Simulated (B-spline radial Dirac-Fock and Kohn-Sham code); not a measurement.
## Magnetic form factor of the 4f shell of Po³⁴⁺

System: the Po³⁴⁺ ion, [Kr] 4d10 4f4.

The computed values come from an atomic code on a B-spline grid: Dirac-Fock orbitals of the configuration average with a finite nucleus. ⟨j_K⟩ is the integral of the 4f radial density with the spherical Bessel function j_K(4πsr), s = sin θ/λ.

Hund's rules give S = 2, L = 6, J = 4 for 4f4, so g = 0.600, and the dipole approximation is F = ⟨j0⟩ + C₂⟨j2⟩ with C₂ = (2 − g)/g = 2.333.

| s (Å⁻¹) | ⟨j0⟩ | ⟨j2⟩ | ⟨j4⟩ | ⟨j6⟩ | F (dipole) |
| --- | --- | --- | --- | --- | --- |
| 0 | 1.0000 | 0.0000 | 0.0000 | 0.0000 | 1.0000 |
| 0.1 | 0.9893 | 0.0043 | 0.0000 | 0.0000 | 0.9993 |
| 0.12 | 0.9846 | 0.0062 | 0.0000 | 0.0000 | 0.9989 |
| 0.15 | 0.9760 | 0.0096 | 0.0000 | 0.0000 | 0.9983 |
| 0.18 | 0.9656 | 0.0137 | 0.0001 | 0.0000 | 0.9975 |
| 0.22 | 0.9490 | 0.0202 | 0.0002 | 0.0000 | 0.9961 |
| 0.27 | 0.9242 | 0.0298 | 0.0004 | 0.0000 | 0.9938 |
| 0.33 | 0.8889 | 0.0434 | 0.0008 | 0.0000 | 0.9901 |
| 0.41 | 0.8335 | 0.0641 | 0.0018 | 0.0000 | 0.9831 |
| 0.5 | 0.7623 | 0.0898 | 0.0038 | 0.0001 | 0.9719 |
| 0.61 | 0.6668 | 0.1224 | 0.0077 | 0.0003 | 0.9524 |
| 0.75 | 0.5397 | 0.1616 | 0.0155 | 0.0009 | 0.9168 |
| 0.92 | 0.3905 | 0.1998 | 0.0292 | 0.0026 | 0.8566 |
| 1.13 | 0.2320 | 0.2260 | 0.0508 | 0.0069 | 0.7593 |
| 1.38 | 0.0950 | 0.2259 | 0.0781 | 0.0157 | 0.6222 |

Radial moments of the shell: ⟨r²⟩ = 0.1465, ⟨r⁴⟩ = 0.03464, ⟨r⁶⟩ = 0.01210 in powers of bohr.
